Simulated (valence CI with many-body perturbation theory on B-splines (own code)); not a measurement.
**E1 transitions of Cf⁶⁷⁺**

Method: configuration interaction combined with many-body perturbation theory (CI+MBPT): three valence electrons over a frozen Dirac-Fock core [Ar] 3d10, a basis of 11 s, 11 p, 10 d, 8 f, 5 g, 2 h functions for each j, with the one-electron correlation potential Σ1 (screened to all orders), the two-electron term Σ2, the three-electron term Σ3, Breit, model QED; selected single and double excitations, second order for the rest, scaled by the run's own slope (own B-spline code, finite nucleus).

The last digits are not significant, and no measured levels were compared; by estimate large intervals hold to a few tenths of a per cent, small ones and those within an open d or f shell to about a per cent.

Lines 51 to 100 of 551 in falling wavelength, among levels below 16167 × 10³ cm⁻¹, chosen from the strongest by gf and those to the six lowest levels. Wavelengths and rates use the calculated energies. Electric multipoles are in the length gauge, E1 and E2 with the static RPA response of the core. Weak lines are less certain than strong ones. Lines between different terms over intervals too small for the method are left out, as are lines whose strength nearly cancels. Where a level lies close to another of its J and parity, the split of strength between their lines is uncertain. The highest levels of a list are the least certain.

Levels are named by their leading jj configuration (3d3/2^4 stands for four electrons in 3d with j = 3/2), which in mixed levels can hold well under half, so a name can repeat and another be missing. Letters in brackets count levels of one name in rising energy.

```
λ vac (nm)                          Upper                          Lower   A (s⁻¹)  S (a.u.)
     6.804          (4p1/2 4p3/2^2) J=3/2             (4s 4p3/2^2) J=5/2  9.85e+10  6.12e-02
     6.802     (4p1/2 4p3/2 4f7/2) J=11/2        (4s 4p3/2 4f7/2) J=11/2  5.73e+10  1.07e-01
     6.791          (4p1/2^2 4p3/2) J=3/2         (4s 4p1/2 4p3/2) J=5/2  1.33e+11  8.21e-02
     6.736          (4p1/2 4p3/2^2) J=5/2             (4s 4p3/2^2) J=5/2  6.19e+10  5.60e-02
     6.664      (4p1/2 4p3/2 4d5/2) J=9/2         (4s 4p3/2 4d5/2) J=9/2  5.93e+10  8.66e-02
     6.650  (4p1/2 4p3/2 4d3/2) J=5/2 [b]         (4s 4p3/2 4d3/2) J=7/2  1.02e+11  8.88e-02
     6.331          (4p1/2^2 4p3/2) J=3/2     (4s 4p1/2 4p3/2) J=3/2 [a]  3.46e+10  1.73e-02
     5.941     (4s 4p1/2 4d3/2) J=3/2 [a]     (4s 4p1/2 4p3/2) J=3/2 [b]  4.07e+10  1.68e-02
     5.600         (4s 4p1/2 4d3/2) J=5/2     (4s 4p1/2 4p3/2) J=3/2 [b]  1.04e+10  5.39e-03
     5.491     (4s 4p1/2 4d3/2) J=3/2 [a]         (4s 4p1/2 4p3/2) J=5/2  1.37e+10  4.48e-03
     5.275      (4p1/2 4d3/2 4d5/2) J=9/2      (4p1/2 4p3/2 4d5/2) J=9/2  8.43e+10  6.10e-02
     5.198         (4s 4p1/2 4d3/2) J=5/2         (4s 4p1/2 4p3/2) J=5/2  5.28e+10  2.20e-02
     5.186     (4s 4p1/2 4d3/2) J=3/2 [a]     (4s 4p1/2 4p3/2) J=3/2 [a]  1.41e+10  3.87e-03
     5.149         (4s 4p1/2 4d3/2) J=1/2     (4s 4p1/2 4p3/2) J=3/2 [b]  4.85e+09  6.53e-04
     5.069     (4s 4p1/2 4d3/2) J=3/2 [b]     (4s 4p1/2 4p3/2) J=3/2 [b]  1.19e+10  3.05e-03
     4.924         (4s 4p1/2 4d3/2) J=5/2     (4s 4p1/2 4p3/2) J=3/2 [a]  1.53e+09  5.40e-04
     4.923             (4s^2 4d3/2) J=3/2             (4s^2 4p3/2) J=3/2  2.80e+10  6.59e-03
     4.737     (4s 4p1/2 4d3/2) J=3/2 [b]         (4s 4p1/2 4p3/2) J=5/2  9.60e+08  2.01e-04
     4.689         (4s 4d5/2 4f7/2) J=7/2             (4s 4d5/2^2) J=7/2  8.40e+10  3.42e-02
     4.587     (4s 4p3/2 4f7/2) J=7/2 [b]     (4s 4p3/2 4d5/2) J=5/2 [b]  1.42e+11  5.42e-02
     4.572         (4s 4p1/2 4d3/2) J=1/2     (4s 4p1/2 4p3/2) J=3/2 [a]  1.57e+10  1.48e-03
     4.549         (4s 4d5/2 4f7/2) J=9/2             (4s 4d5/2^2) J=9/2  9.03e+10  4.19e-02
     4.544  (4p1/2 4p3/2 4f7/2) J=7/2 [b]  (4p1/2 4p3/2 4d5/2) J=5/2 [b]  1.00e+11  3.72e-02
     4.537  (4p1/2 4p3/2 4f7/2) J=9/2 [b]  (4p1/2 4p3/2 4d5/2) J=7/2 [b]  1.28e+11  5.91e-02
     4.529         (4s 4p3/2 4f7/2) J=3/2         (4s 4p3/2 4d5/2) J=1/2  2.60e+11  4.77e-02
     4.514     (4s 4p3/2 4f7/2) J=7/2 [a]     (4s 4p3/2 4d5/2) J=7/2 [a]  9.05e+10  3.29e-02
     4.508     (4s 4p1/2 4d3/2) J=3/2 [b]     (4s 4p1/2 4p3/2) J=3/2 [a]  3.26e+10  5.90e-03
     4.488      (4p1/2 4p3/2 4f7/2) J=3/2      (4p1/2 4p3/2 4d5/2) J=1/2  2.08e+11  3.72e-02
     4.469     (4s 4d3/2 4f7/2) J=7/2 [b]     (4s 4d3/2 4d5/2) J=5/2 [b]  2.14e+11  7.53e-02
     4.465  (4p1/2 4p3/2 4f7/2) J=5/2 [b]  (4p1/2 4p3/2 4d5/2) J=3/2 [b]  2.02e+11  5.32e-02
     4.457     (4s 4p3/2 4f7/2) J=9/2 [a]     (4s 4p3/2 4d5/2) J=7/2 [a]  1.25e+11  5.47e-02
     4.443         (4s 4d3/2 4f7/2) J=3/2         (4s 4d3/2 4d5/2) J=1/2  3.20e+11  5.55e-02
     4.443     (4s 4d3/2 4f7/2) J=5/2 [b]     (4s 4d3/2 4d5/2) J=3/2 [b]  1.75e+11  4.55e-02
     4.424         (4s 4p1/2 4f7/2) J=5/2         (4s 4p1/2 4d5/2) J=3/2  4.90e+11  1.26e-01
     4.423     (4s 4p1/2 4f7/2) J=7/2 [b]     (4s 4p1/2 4d5/2) J=5/2 [b]  3.89e+11  1.33e-01
     4.418     (4s 4p3/2 4f7/2) J=5/2 [b]     (4s 4p3/2 4d5/2) J=3/2 [b]  2.61e+11  6.67e-02
     4.415             (4s^2 4p3/2) J=3/2             (4s 4p1/2^2) J=1/2  6.93e+08  1.18e-04
     4.393     (4s 4p3/2 4f7/2) J=7/2 [a]     (4s 4p3/2 4d5/2) J=5/2 [a]  2.55e+11  8.54e-02
     4.390     (4s 4p3/2 4f7/2) J=5/2 [a]     (4s 4p3/2 4d5/2) J=3/2 [a]  3.19e+11  8.00e-02
     4.372     (4s 4d3/2 4f7/2) J=5/2 [b]     (4s 4d3/2 4d5/2) J=5/2 [b]  1.26e+11  3.11e-02
     4.369             (4s^2 4f7/2) J=7/2             (4s^2 4d5/2) J=5/2  5.01e+11  1.65e-01
     4.358          (4p1/2^2 4f7/2) J=7/2          (4p1/2^2 4d5/2) J=5/2  3.74e+11  1.22e-01
     4.354     (4s 4p1/2 4f7/2) J=7/2 [a]     (4s 4p1/2 4d5/2) J=5/2 [a]  4.50e+11  1.47e-01
     4.353     (4s 4d3/2 4f7/2) J=7/2 [b]     (4s 4d3/2 4d5/2) J=7/2 [b]  1.08e+11  3.51e-02
     4.343         (4s 4p1/2 4f7/2) J=9/2         (4s 4p1/2 4d5/2) J=7/2  3.71e+11  1.50e-01
     4.341  (4p1/2 4p3/2 4f7/2) J=7/2 [a]  (4p1/2 4p3/2 4d5/2) J=5/2 [a]  2.58e+11  8.34e-02
     4.336     (4s 4d3/2 4f7/2) J=5/2 [a]     (4s 4d3/2 4d5/2) J=3/2 [a]  3.54e+11  8.56e-02
     4.328  (4p1/2 4p3/2 4f7/2) J=5/2 [a]  (4p1/2 4p3/2 4d5/2) J=3/2 [a]  4.14e+11  9.94e-02
     4.327     (4s 4d3/2 4f7/2) J=7/2 [a]     (4s 4d3/2 4d5/2) J=5/2 [a]  3.12e+11  9.99e-02
     4.320     (4s 4d3/2 4f7/2) J=9/2 [b]     (4s 4d3/2 4d5/2) J=7/2 [b]  3.17e+11  1.26e-01
```

Cost: the run behind this took 88 s (wall time) on one thread of Arm Neoverse V2. The host was shared with other jobs, which can slow a run.
